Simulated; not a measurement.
The helium ion He+, 1 electrons, occupied as 1s1.

Method: Dirac Kohn-Sham, PBE, spin-unpolarised, spherical densities, finite nucleus; Gaussian nuclear charge, rms radius 1.6755 fm; computed with a radial shooting solver on a logarithmic mesh with Libxc functionals.

Energy parts (eV):
| part | energy |
|---|---|
| total | -51.760 |
| kinetic | 51.371 |
| electron-nucleus | -105.716 |
| Hartree | 16.359 |
| exchange-correlation | -13.774 |

Orbitals (lengths in bohr, moments of r in powers of bohr; r(90%) holds 90 % of the orbital's charge):
orbital  occ.  eigenvalue (eV)  <1/r>  r(90%)  small-component weight
1s1/2       1         -39.1299  1.943    1.41                5.03e-05

The highest occupied level is 1s1/2 at -39.130 eV. The density falls to 0.001 e/bohr^3 at r = 2.03 bohr. For comparison, the ionisation energy in NIST's Atomic Spectra Database is 54.418 eV (theoretical). In exact Kohn-Sham theory the highest level is minus the ionisation energy, but local and semilocal functionals leave it too shallow, through self-interaction and a potential that decays too fast; potentials with the right tail come closer. The electron density at the nucleus is 2.454 e/bohr^3.

Beside tabulated values, note that spin-unpolarised runs miss the spin-polarisation part of the exchange energy of open shells.

Time and hardware: the run behind this needed 0.02 s of wall time on one thread of Arm Neoverse V2. The host was shared, so the time is rough.
